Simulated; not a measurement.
Dispersion coefficients C6 (hartree bohr^6) between ground-configuration atoms and ions, from the Casimir-Polder integral (3/pi) of alpha_A(iw) alpha_B(iw). Method: non-relativistic Kohn-Sham, LDA (Slater exchange, Perdew-Wang correlation), spin-polarised, spherical densities, point nucleus; open shells are filled with parallel spins first (spin-orbit coupling, left out, can overturn this in heavy ions); computed with a radial shooting solver on a logarithmic mesh with Libxc functionals. Response by self-consistent Sternheimer equations with the Hartree and adiabatic LDA kernel. For heavy and open-shell atoms this level of theory can miss by tens of per cent.

| C6 | Rf | Rf+ | Rf2+ | Rf3+ | Rf4+ | Rf5+ | Rf6+ |
|---|---|---|---|---|---|---|---|
| Rf | 2249 |  |  |  |  |  |  |
| Rf+ | 1460 | 964.9 |  |  |  |  |  |
| Rf2+ | 1078 | 720.3 | 541.0 |  |  |  |  |
| Rf3+ | 660.4 | 444.5 | 335.7 | 210.6 |  |  |  |
| Rf4+ | 162.1 | 118.9 | 94.64 | 64.19 | 30.04 |  |  |
| Rf5+ | 140.0 | 103.0 | 82.15 | 55.99 | 26.68 | 23.74 |  |
| Rf6+ | 122.9 | 90.65 | 72.45 | 49.58 | 23.97 | 21.34 | 19.21 |

Static polarisabilities (bohr^3): Rf ([Rn] 5f14 6d2 7s2) 144.1, Rf+ ([Rn] 5f14 6d1 7s2) 80.80, Rf2+ ([Rn] 5f14 7s2) 55.29, Rf3+ ([Rn] 5f14 7s1) 33.18, Rf4+ ([Rn] 5f14) 4.783, Rf5+ ([Rn] 5f13) 4.069, Rf6+ ([Rn] 5f12) 3.531. The combination rule 2 Ca Cb / ((alpha_b/alpha_a) Ca + (alpha_a/alpha_b) Cb) gives 1071 for Rf-Rf2+, against 1078 from the integral.

Cost: 7 timed runs behind this took 2.7 to 4 s of wall time each (median 3 s), on one thread (processor not recorded).
